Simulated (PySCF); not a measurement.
Electronic absorption of Fe(PH3)(CO)4

Compound: Fe(PH3)(CO)4, C4H3FeO4P (singlet state).
SMILES: `[O+]#[C-]->[Fe](<-[PH3])(<-[C-]#[O+])(<-[C-]#[O+])<-[C-]#[O+]`

Method used: PySCF 2.14.0, density-fitted response routines, TDDFT PBE0/def2-SVPD, vertical, gas phase, core orbitals frozen in the response. Isolated species at its PBE0-D3(BJ)/def2-SVP geometry, gas phase.

```json
{"state": "S1", "E (eV)": "3.56", "λ (nm)": "348.7", "f": "0.0002", "main configurations (H = HOMO, L = LUMO)": "H→L (78%), H→L+6 (16%)"}
{"state": "S2", "E (eV)": "3.57", "λ (nm)": "346.8", "f": "0.0001", "main configurations (H = HOMO, L = LUMO)": "H-1→L (78%), H-1→L+6 (15%)"}
{"state": "S3", "E (eV)": "3.83", "λ (nm)": "323.6", "f": "0.0000", "main configurations (H = HOMO, L = LUMO)": "H→L+1/L+2 (≥51%), H-1→L+1/L+2 (≥41%)"}
{"state": "S4", "E (eV)": "4.08", "λ (nm)": "304.1", "f": "0.0011", "main configurations (H = HOMO, L = LUMO)": "H→L+1/L+2 (≥49%), H-1→L+1/L+2 (≥33%)"}
{"state": "S5", "E (eV)": "4.08", "λ (nm)": "303.7", "f": "0.0008", "main configurations (H = HOMO, L = LUMO)": "H-1→L+1/L+2 (≥45%), H→L+1/L+2 (≥36%)"}
{"state": "S6", "E (eV)": "4.18", "λ (nm)": "297.0", "f": "0.033", "main configurations (H = HOMO, L = LUMO)": "H-1→L+1/L+2 (≥53%), H→L+1/L+2 (≥38%)"}
{"state": "S7", "E (eV)": "4.48", "λ (nm)": "276.9", "f": "0.0000", "main configurations (H = HOMO, L = LUMO)": "H-3/H-2→L (≥62%), H-3/H-2→L+6 (≥26%)"}
{"state": "S8", "E (eV)": "4.49", "λ (nm)": "276.2", "f": "0.0000", "main configurations (H = HOMO, L = LUMO)": "H-3/H-2→L (≥62%), H-3/H-2→L+6 (≥26%)"}
{"state": "S9", "E (eV)": "4.71", "λ (nm)": "263.1", "f": "0.0004", "main configurations (H = HOMO, L = LUMO)": "H→L+8 (45%), H-1→L+9 (32%), H→L+4 (11%)"}
{"state": "S10", "E (eV)": "4.80", "λ (nm)": "258.3", "f": "0.0044", "main configurations (H = HOMO, L = LUMO)": "H→L+6 (45%), H→L (13%), H-1→L+8 (12%)"}
{"state": "S11", "E (eV)": "4.82", "λ (nm)": "257.0", "f": "0.0051", "main configurations (H = HOMO, L = LUMO)": "H-1→L+6 (40%), H-1→L+9 (19%), H-1→L (12%)"}
{"state": "S12", "E (eV)": "4.94", "λ (nm)": "251.1", "f": "0.013", "main configurations (H = HOMO, L = LUMO)": "H-1→L+3 (25%), H→L+9 (18%), H-1→L+8 (17%)"}
{"state": "S13", "E (eV)": "4.95", "λ (nm)": "250.5", "f": "0.011", "main configurations (H = HOMO, L = LUMO)": "H-1→L+6 (21%), H→L+3 (21%), H-1→L+9 (18%)"}
{"state": "S14", "E (eV)": "5.11", "λ (nm)": "242.8", "f": "0.0001", "main configurations (H = HOMO, L = LUMO)": "H→L+4 (34%), H-1→L+5 (21%), H→L+8 (11%)"}
```

Triplets (Tamm–Dancoff): T1 2.97 eV, H→L (70%), H→L+6 (24%); T2 2.99 eV, H-1→L (70%), H-1→L+6 (24%); T3 3.60 eV, H→L+1/L+2 (≥57%), H-1→L+1/L+2 (≥33%).

The lowest singlet lies at 3.56 eV (349 nm, ultraviolet) and is dark (f under 0.0005); its leading configuration is HOMO→LUMO (78%). The most intense listed level is S6 at 4.18 eV (297 nm, f = 0.033), 0.62 eV above S1. S4/S5 lie within about 0.01 eV of each other. For S1 the Löwdin share of iron is 53% in HOMO and 30% in LUMO; for S6 the Löwdin share of iron is 53% in HOMO-1 and 23% in LUMO+1. The oscillator strengths of these states sum to 0.070; summed over the whole spectrum of an exact calculation they would give the number of electrons, 100 (Thomas–Reiche–Kuhn). Of the 14 states listed, 3 reach f = 0.01 and 7 stay under 0.0005. Orbital energies (eV): HOMO-3 -8.38, HOMO-2 -8.37, HOMO-1 -6.84, HOMO -6.81, LUMO -1.21, LUMO+1 -0.81, LUMO+2 -0.81. No computed singlet lies in the visible range (380 to 750 nm); the lowest, at 349 nm, stands 0.29 eV above its violet end (3.26 eV); a Tamm–Dancoff triplet lies at 418 nm, without intensity as long as spin–orbit coupling is left out. Orbitals of the list HOMO-3 to LUMO+2 that lie within 0.01 eV of each other are written together with a slash and their weights summed (≥ marks a lower bound); for degenerate orbitals outside that list single weights are arbitrary. The window holds the lowest 15 singlets. The highest level found (5.23 eV, f 0.0000 so far) is left out, since the window may have cut off a degenerate partner.

Cost: the TDDFT PBE0/def2-SVPD run behind this (13 atoms in its input) needed 87 s on one thread of Arm Neoverse V2, with a peak memory of 1.2 GiB. The host was shared with other jobs.
